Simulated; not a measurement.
Stepwise reaction of `O=C=[N][SnH3]` with hydrogen fluoride, as a gas-phase model of exchange steps in deposition or etching. ΔE in kJ/mol.

Program: an electronic-structure code. Geometries: PBE0-D4/def2-TZVP. ΔE: electronic, gas phase. CCSD(T)/CBS is the MP2 limit (def2-TZVPP, def2-QZVPP) plus CCSD(T) − MP2 in def2-TZVPP, frozen cores. This one scheme is used for every species. DFT in def2-TZVPP. B3LYP here is the variant with VWN-RPA as its local correlation; programs differ in this. Elements past krypton have def2 core potentials. For Sn outer-core shells are correlated without core-valence functions, which leaves a few kJ/mol of doubt a bond. Each species was taken in one conformer, which may not be the lowest.

```
step                                                        reaction  PBE-D4  B3LYP-D4  ωB97M-V  CCSD(T)/CBS
   1                 `O=C=[N][SnH3]` + H–F → `O=C=[N][SnH2][F]` + H₂   -40.9     -43.0    -39.2        -38.9
   3  `O=C=[N][SnH]([F])[F]` + H–F → `O=C=[N][Sn]([F])([F])[F]` + H₂    -8.8      -8.5     -7.0         -8.3
```

Task: Give the row of step 2, `O=C=[N][SnH2][F]` + H–F → `O=C=[N][SnH]([F])[F]` + H₂. (Best estimate.)

Result: the program gave:
```json
{"step": "2", "reaction": "`O=C=[N][SnH2][F]` + H–F → `O=C=[N][SnH]([F])[F]` + H₂", "PBE-D4": "-35.1", "B3LYP-D4": "-35.8", "ωB97M-V": "-33.4", "CCSD(T)/CBS": "-33.5"}
```

Task: By hand: ΔE of the 3 steps together at CCSD(T)/CBS.

Result: (-38.9) + (-33.5) + (-8.3) = -80.7 kJ/mol, or -26.9 kJ/mol a step.

In ΔE each step is higher than the one before. All are downhill at CCSD(T)/CBS. PBE-D4 differs from CCSD(T)/CBS by -2.0 to -0.5 kJ/mol a step. Isolated molecules leave out the surface, adducts and barriers. Largest T1 diagnostic: 0.016.

Wall times of runs on species here (2 to 7 atoms): CCSD(T)/def2-QZVPP single point (2 runs), 0.15 to 0.75 s each on 2 threads; PBE0-D4/def2-TZVP vibrational analysis (6 runs), 0.15 s to 2.2 min each on 2 to 4 threads, plus one NVIDIA H100 GPU for one of the runs. They ran on AMD EPYC 7R13 or Arm Neoverse V2 (where recorded). Some hosts and some GPUs were shared, so the times are rough. The program was a development build.
